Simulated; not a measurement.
The numbers below are computed, except where a source is named.
All-electron atom: the protactinium ion Pa+ in [Rn] 5f2 7s2.

Level of theory: scalar-relativistic Kohn-Sham, PBE, spin-unpolarised, spherical densities, point nucleus (a radial shooting solver on a logarithmic mesh with Libxc functionals).

Energy parts (eV):
part                       energy
total                  -740305.23
kinetic                 867863.29
electron-nucleus      -1871020.36
Hartree                 275435.93
exchange-correlation    -12584.09

Orbitals (lengths in bohr, moments of r in powers of bohr; <r^-3> diverges for s and p1/2; r(max) is where P^2 peaks):
orbital,occ.,eigenvalue (eV),r(max),<r^-3>
1s,2,-113062.0,0.008273,-
2s,2,-21056.78,0.04907,-
2p,6,-17547.96,0.04184,45380
3s,2,-5301.151,0.1388,-
3p,6,-4324.875,0.1414,10960
3d,10,-3466.573,0.1156,1229
4s,2,-1346.050,0.3095,-
4p,6,-1027.180,0.3304,2863
4d,10,-702.2838,0.3337,291.8
4f,14,-356.1308,0.2908,64.73
5s,2,-301.8977,0.6460,-
5p,6,-204.1692,0.7180,664.8
5d,10,-100.3766,0.8151,54.60
5f,2,-9.5125,1.111,4.779
6s,2,-52.9738,1.383,-
6p,6,-29.5628,1.650,107.6
7s,2,-9.7403,3.367,-

The highest occupied level is 5f at -9.513 eV. Summed over all electrons, <r^2> = 85.24 bohr^2, which gives a Langevin (diamagnetic) susceptibility term of -67.5 x 10^-6 cm^3/mol. For comparison, the ionisation energy in NIST's Atomic Spectra Database is 11.9 eV (semi-empirical). In exact Kohn-Sham theory the highest level is minus the ionisation energy, but local and semilocal functionals leave it too shallow, through self-interaction and a potential that decays too fast; potentials with the right tail come closer.

Beside tabulated values, note that spin-unpolarised runs miss the spin-polarisation part of the exchange energy of open shells, and scalar-relativistic runs lack spin-orbit coupling.

Time and hardware: the run behind this needed 0.21 s on one thread (processor not recorded).
